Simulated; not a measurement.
Ra, 88 electrons, occupied as [Rn] 7s1 5f1 (not the ground configuration).

All-electron calculation, scalar-relativistic Kohn-Sham, PBEsol, spin-polarised, spherical densities, point nucleus; open shells are filled with parallel spins first (spin-orbit coupling, left out, can overturn this in heavy ions). Program: a radial shooting solver on a logarithmic mesh with Libxc functionals.

Energy parts (eV):
total: -679409.82
kinetic: 786051.42
electron-nucleus: -1709330.21
Hartree: 255567.70
exchange-correlation: -11698.73

Orbitals (lengths in bohr, moments of r in powers of bohr; r(max) is where P^2 peaks; r(90%) holds 90 % of the orbital's charge):
| orbital | occ. | eigenvalue (eV) | <r> | <r^4> | r(90%) | r(max) |
|---|---|---|---|---|---|---|
| 1s up | 1 | -104212.8 | 0.01455 | 2.468e-07 | 0.0268 | 0.008774 |
| 1s down | 1 | -104212.8 | 0.01455 | 2.468e-07 | 0.0268 | 0.008774 |
| 2s up | 1 | -19154.58 | 0.06117 | 0.00003454 | 0.0954 | 0.05163 |
| 2s down | 1 | -19154.58 | 0.06117 | 0.00003454 | 0.0954 | 0.05163 |
| 2p up | 3 | -16133.76 | 0.05640 | 0.00003025 | 0.0922 | 0.04364 |
| 2p down | 3 | -16133.76 | 0.05640 | 0.00003025 | 0.0922 | 0.04364 |
| 3s up | 1 | -4753.443 | 0.1578 | 0.001225 | 0.232 | 0.1459 |
| 3s down | 1 | -4753.437 | 0.1578 | 0.001225 | 0.232 | 0.1459 |
| 3p up | 3 | -3905.285 | 0.1611 | 0.001421 | 0.241 | 0.1476 |
| 3p down | 3 | -3905.280 | 0.1611 | 0.001421 | 0.241 | 0.1476 |
| 3d up | 5 | -3120.537 | 0.1463 | 0.001093 | 0.226 | 0.1204 |
| 3d down | 5 | -3120.532 | 0.1463 | 0.001093 | 0.226 | 0.1204 |
| 4s up | 1 | -1168.086 | 0.3439 | 0.02550 | 0.492 | 0.3258 |
| 4s down | 1 | -1168.079 | 0.3439 | 0.02550 | 0.492 | 0.3258 |
| 4p up | 3 | -890.6968 | 0.3688 | 0.03490 | 0.533 | 0.3464 |
| 4p down | 3 | -890.6898 | 0.3688 | 0.03490 | 0.533 | 0.3464 |
| 4d up | 5 | -595.1061 | 0.3843 | 0.04486 | 0.570 | 0.3503 |
| 4d down | 5 | -595.0983 | 0.3843 | 0.04486 | 0.570 | 0.3503 |
| 4f up | 7 | -275.5426 | 0.3877 | 0.05762 | 0.606 | 0.3079 |
| 4f down | 7 | -275.5339 | 0.3877 | 0.05761 | 0.606 | 0.3079 |
| 5s up | 1 | -245.4380 | 0.7313 | 0.5044 | 1.03 | 0.6883 |
| 5s down | 1 | -245.4188 | 0.7313 | 0.5042 | 1.03 | 0.6883 |
| 5p up | 3 | -162.5625 | 0.8256 | 0.8452 | 1.18 | 0.7651 |
| 5p down | 3 | -162.5357 | 0.8255 | 0.8449 | 1.18 | 0.7651 |
| 5d up | 5 | -72.1909 | 0.9961 | 1.981 | 1.46 | 0.8815 |
| 5d down | 5 | -72.1480 | 0.9960 | 1.979 | 1.46 | 0.8813 |
| 5f up | 1 | -0.3983 | 14.24 | 98160 | 22.1 | 15.54 |
| 6s up | 1 | -38.0802 | 1.674 | 14.28 | 2.39 | 1.516 |
| 6s down | 1 | -37.9961 | 1.671 | 14.13 | 2.38 | 1.517 |
| 6p up | 3 | -19.6818 | 2.094 | 37.33 | 3.04 | 1.834 |
| 6p down | 3 | -19.5058 | 2.079 | 35.81 | 3.01 | 1.831 |
| 7s up | 1 | -5.7399 | 4.335 | 650.6 | 6.22 | 3.870 |

The highest occupied level is 5f up at -0.398 eV. The density falls to 0.001 e/bohr^3 at r = 4.86 bohr. Summed over all electrons, <r^2> = 324.3 bohr^2, which gives a Langevin (diamagnetic) susceptibility term of -257 x 10^-6 cm^3/mol. Spin moment in Bohr magnetons: 2.

Empty levels of this run are not shown, since the potential may be unsettled where no density lies.

Time and hardware: the calculation behind this took 1.2 s (wall time) on one thread (processor not recorded).
